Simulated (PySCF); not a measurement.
The vertical singlet excitations below were computed for one of the candidates. Method: TDDFT CAM-B3LYP/def2-SVPD, vertical, gas phase, core orbitals frozen in the response (PySCF). Geometries: GFN2-xTB, one conformer each.

| state | ν̃ (cm⁻¹) | f | main configurations (H = HOMO, L = LUMO) |
| --- | --- | --- | --- |
| S1 | 53270 | 0.0002 | H→L+2 (63%), H→L+1 (16%), H-1→L+3 (9%) |
| S2 | 55890 | 0.0018 | H→L+3 (41%), H-1→L+2 (37%), H-1→L+1 (10%) |
| S3 | 56530 | 0.0005 | H-1→L+3 (77%) |
| S4 | 58020 | 0.0065 | H→L (91%) |
| S5 | 58840 | 0.012 | H-1→L (92%) |
| S6 | 65710 | 0.0008 | H→L+1 (72%), H→L+2 (20%) |
| S7 | 66410 | 0.026 | H-1→L+1 (78%), H-1→L+2 (13%) |
| S8 | 73130 | 0.017 | H→L+4 (70%) |

Orbital energies (eV): HOMO-3 -13.34, HOMO-2 -12.97, HOMO-1 -9.22, HOMO -9.14, LUMO 1.12, LUMO+1 1.56, LUMO+2 2.15.

Question: Which structure fits? All have the formula C5H5F3.
A. `FC(F)=C(F)C1CC1`
B. `C=C1C[C@H]1C(F)(F)F`
C. `CC#CCC(F)(F)F`

Answer: C. Its S1 lies at 6.60 eV; the nearest of the others has S1 at 6.87 eV. S1 is HOMO→LUMO+2 (63%), HOMO→LUMO+1 (16%), HOMO-1→LUMO+3 (9%). Löwdin shares by element: HOMO carbon 90% or more; LUMO carbon 60% or more (atoms not listed hold the other 40%). At the same level the other candidates give, for their lowest levels:
- `FC(F)=C(F)C1CC1`: 6.32 eV (f 0.010); 6.89 eV (f 0.000); 7.40 eV (f 0.625); 7.50 eV (f 0.000); 7.83 eV (f 0.005); T1 4.37 eV; HOMO -8.37, LUMO 1.14 eV
- `C=C1C[C@H]1C(F)(F)F`: 6.87 eV (f 0.000); 7.40 eV (f 0.443); 7.79 eV (f 0.011); 7.83 eV (f 0.031); 8.41 eV (f 0.008); T1 4.45 eV; HOMO -9.52, LUMO 0.61 eV

The values belong to the conformer `[CH3:1][C:2]#[C:3][CH2:4][C:5]([F:6])([F:7])[F:8]`: C3–C4–C5–F6 180°.
Triplets come from the Tamm–Dancoff approximation.

Time and hardware: 3 timed runs behind this (TDDFT CAM-B3LYP/def2-SVPD; inputs of 13 atoms) took 32 to 74 s of wall time each, on one thread of Arm Neoverse N1 (where recorded). Some hosts were shared with other jobs.
